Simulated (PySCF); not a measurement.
Cu(en)2 (C₄H₁₆CuN₄), SMILES C1C[NH2]->[Cu+2]2(<-[NH2]1)<-[NH2]CC[NH2]->2 (connectivity only; charge and spin as stated), charge +2, multiplicity 2.

Geometry optimised at r2SCAN-D4/def2-SVP. The spin state was assumed, not searched. The isomer is the one that the SMILES or the coordinates give; other isomers of the formula were not compared. Other conformers were not sampled.

Method: TDA-PBE/def2-SVP in PySCF.

Vertical excitations. 

Give excitation energies, oscillator strengths and character. (The exact figures need the calculation; the answer reports its results.)


```tsv
state	energy (eV)	λ (nm)	f	main pairs
root 1	2.78	446	0.000	β HOMO→LUMO 99 %
root 2	2.99	415	0.001	β HOMO−1→LUMO 94 %
root 3	3.06	406	0.000	β HOMO−4→LUMO 99 %
root 4	3.08	403	0.000	β HOMO−2→LUMO 100 %
root 5	3.36	369	0.055	β HOMO−3→LUMO 92 %
root 6	3.90	318	0.000	β HOMO−6→LUMO 99 %
```
Unrestricted roots are not spin-pure.
